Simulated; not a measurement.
Question: Name a neutral molecule of B, C, F, N, O, S and H with HOMO energy (PBE0/def2-TZVPP) between -7.15 and -6.85 eV and ideal-gas entropy at 298 K and 1 bar (rigid rotor, harmonic PBE0-D4/def2-TZVP) between 336 and 352 J/(mol·K) (PBE0-D4/def2-TZVP geometry).

Answer: `OC1(S)NB1F` (-6.89 eV, 343 J/(mol·K)). Other molecules can fit too; these were computed, each in one conformer that needn't be the lowest.

Wall-clock time of a run on this molecule: PBE0-D4/def2-TZVP vibrational analysis, 3 min. It ran on 4 threads of virtual AMD Turin. Shared host; development build.
